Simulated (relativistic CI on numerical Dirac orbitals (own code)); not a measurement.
Method of calculation: Dirac-Coulomb-Breit CI, KLI orbitals optimised for each configuration, QED by a radiative potential, unscaled Slater integrals (own radial code, finite nucleus).

The strongest absorption lines from the ground level of an ion, among the configurations computed and to levels below about 211 eV (vacuum wavelength in nm, gf): 6.5115 (15), 6.6139 (5.4), 6.6214 (2.4), 7.1695 (0.61), 7.3818 (0.53), 8.2222 (1.1), 8.2327 (0.87), 8.4231 (1).

(1) Which ion is it?
A. Es28+
B. Es26+
C. Lr32+
D. Md30+

Results:

(1) A. Es28+ has 71 electrons and the ground level 5s2 5p6 5d3 4F_3/2; the strongest line goes to 5s2 5p6 5d2 5f 4G°_5/2. The pattern of lines fixes the number of electrons, and along that sequence the line energies rise steadily with the charge (about as its square where n changes within one kind of shell, about linearly where n is kept but much faster in heavy ions where fine structure, which grows about as Z⁴, sets the gap, and irregularly where shells cross), which fixes Z. Configurations outside the model, such as inner-shell arrays, can give stronger lines. At this charge energies of transitions that change n are usually good to better than 1 %, and those within a shell (Δn = 0) to a few per cent. Terms inside the open d or f shell come out 10 to 20 % too wide with unscaled integrals.

LS names give the leading component of a level, which can be under half, so a name can repeat, a term be missing and a line seem to break the LS rules.

The run behind this took 2.9 s (wall time) on one thread of Arm Neoverse V2. The host was shared, so the time is rough.
